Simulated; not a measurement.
Te48+, 4 electrons, occupied as [He] 2s2.

All-electron calculation, scalar-relativistic Kohn-Sham, BLYP, spin-polarised, spherical densities, finite nucleus; Fermi nuclear charge, rms radius 4.7423 fm. Program: a radial shooting solver on a logarithmic mesh with Libxc functionals.

Energy parts (eV):
| part | energy |
|---|---|
| total | -93393.557 |
| kinetic | 100473.197 |
| electron-nucleus | -196159.623 |
| Hartree | 3511.499 |
| exchange-correlation | -1218.631 |

Orbitals (lengths in bohr, moments of r in powers of bohr; r(max) is where P^2 peaks; r(90%) holds 90 % of the orbital's charge):
orbital  occ.  eigenvalue (eV)  <1/r>  r(90%)   r(max)      <r^4>
1s          2        -36350.24  55.75  0.0497  0.01790  2.795e-06
2s          2        -8755.951  13.57   0.173  0.09770  0.0003742

The highest occupied level is 2s at -8756.0 eV. The electron density at the nucleus is 2.338e+05 e/bohr^3 (large components only).

Time and hardware: the calculation behind this took 0.06 s on one thread (processor not recorded).
